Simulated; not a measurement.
Consider the hydrogenolysis of the Sn–Si bond: `[CH3][AlH][SnH2][SiH3]` + H₂ → `[CH3][AlH][SnH3]` + SiH₄.

Computed with an electronic-structure code on PBE0-D4/def2-TZVP structures; ΔE is electronic, products minus reactants. CCSD(T)/CBS is the MP2 limit (def2-TZVPP, def2-QZVPP) plus CCSD(T) − MP2 in def2-TZVPP, frozen cores. This one scheme is used for every species. DFT in def2-TZVPP. Elements past krypton have def2 core potentials. For Sn outer-core shells are correlated without core-valence functions, which leaves a few kJ/mol of doubt a bond. One conformer a species, not always the lowest.

(1) Is it downhill or uphill in electronic energy at CCSD(T)/CBS, and by how much? (Best estimate.)

(2) What do these levels give: ωB97X-V, r2SCAN, MP2/def2-TZVPP, MP2/def2-QZVPP, SCS-MP2/def2-QZVPP, MP2/CBS(def2)? (Estimate.)

Largest T1 diagnostic among the species: 0.013.

Answers

(1) The calculation gave: Uphill: ΔE = +3.8 kcal/mol.

(2) The program gave: ωB97X-V 1.6, r2SCAN 3.2, MP2/def2-TZVPP 3.6, MP2/def2-QZVPP 4.7, SCS-MP2/def2-QZVPP 2.4, MP2/CBS(def2) 5.5 kcal/mol.

The D4 term adds +2.4 kcal/mol with B3LYP and +1.4 kcal/mol with PBE0; it sums over pairs of atoms, weighted by their polarisabilities, and B3LYP, whose exchange is more repulsive, gets the larger term. From PBE to PBE0 (25 % exact exchange), in def2-TZVPP and without D4, ΔE moves by −0.9 kcal/mol.

B3LYP here is the variant with VWN-RPA as its local correlation; programs differ in this.

Wall times of runs on species here (2 to 13 atoms): PBE0-D4/def2-TZVPP single point (4 runs), 0.05 to 4.6 s each; wB97X-V/def2-TZVPP single point (4 runs), 0.15 to 12 s each; PBE0-D4/def2-TZVP relaxation (4 runs), 0.15 to 47 s each; CCSD(T)/def2-TZVPP single point (4 runs), 0.1 s to 5.9 min each. They ran on 2 to 4 threads of Arm Neoverse V1 or Arm Neoverse V2 (where recorded). Some hosts were shared, so the times are rough. The program was a development build.
